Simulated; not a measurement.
System: YF$_{2}$, charge 0, multiplicity 2. SMILES of the parent species: [Y]([F])[F]
Structure (B3LYP-D3(BJ)/def2-TZVP minimum search):
```
Y
F 1 1.9800
F 1 1.9800 2 116.49
```
Charge 0, spin multiplicity 2.

Unscaled harmonic wavenumbers (cm⁻¹) in rising order, each level at its own minimum reached from this structure; the order of modes can differ between levels, and a negative number is imaginary. B3LYP-D3(BJ)/def2-TZVP: 124, 592, 596.

HF/3-21G: 140, 709, 715. Zero-point energy 2.2 against 1.9 kcal/mol; where all levels lie over 400 cm⁻¹, the wavenumbers are on average 1.199 times those of B3LYP-D3(BJ)/def2-TZVP.

HF/6-31G* with LANL2DZ past Ar: 124, 668, 674. Zero-point energy 2.1 against 1.9 kcal/mol; where all levels lie over 400 cm⁻¹, the wavenumbers are on average 1.131 times those of B3LYP-D3(BJ)/def2-TZVP.
